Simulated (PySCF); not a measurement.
# Two-component Hartree-Fock for Cm⁷⁹⁺ (curium, charge +79)

Start: [Ne] 3s2 3p5; 3p1/2 filled at m_j = -1/2, +1/2; 3p3/2 filled at m_j = -1/2, +1/2, +3/2. Calculated with PySCF 2.14 in an even-tempered Gaussian basis (17 s from 32 bohr⁻², ratio 2.4; 15 p from 42 bohr⁻², ratio 2.4; 4 d from 140 bohr⁻², ratio 2.6; 4 f from 220 bohr⁻², ratio 2.6): generalised Hartree-Fock with the X2C-1e Hamiltonian and a Gaussian nucleus; one run each with spin-orbit coupling (SO) switched off, then screened by Boettger's factors.

```csv
spinor shell,electrons,"ε, spin-free (eV)","ε, screened SO (eV)",weight of nominal j (screened SO),"rms radius, screened SO (bohr)"
1s1/2,2,-136378.5,-136271.6,1.000,0.0143
2s1/2,2,-31761.3,-31726.1,1.000,0.0574
2p1/2,2,-27341.6,-30927.0,1.000,0.0478
3s1/2,2,-12547.5,-12536.2,1.000,0.140
3p1/2,2,-11275.0,-12223.2,1.000,0.132
3p3/2,3,-11275.0,-10934.8,1.000,0.148
```

(1) Where does 2p3/2 lie, and what is the 2p spin-orbit splitting (screened SO)?

| quantity | spin-free | screened SO |
| --- | --- | --- |
| E (hartree) | -23112.59012 | -23234.08354 |
| M_J | 3/2 | 3/2 |
| ⟨J²⟩ | 3.750 | 3.750 |
| ⟨L²⟩ | 2.000 | 2.157 |
| ⟨S²⟩ | 0.750 | 0.908 |

Each row is a mean over spinors that exchange with the open shell spreads, by up to 39.022 eV (3s1/2).

Breit and QED terms are absent; they matter most for the inner s and p1/2 levels.

Densities and radii are taken from the X2C orbitals without a picture-change correction, which distorts them close to the nucleus.

Without spin-orbit coupling the j labels of p, d and f shells carry no meaning; the spin-free column gives the mean over the occupied spinors of each nl shell.

Answers

(1) At -26102.8 eV, 4824.2 eV above 2p1/2.

Of two timed runs behind this, the shorter took 4 s of wall time and the longer 4.7 s, on one thread of Intel Xeon Platinum 8375C. The hosts were shared, so the times are rough. Work shared with other runs, such as the integrals, isn't counted.
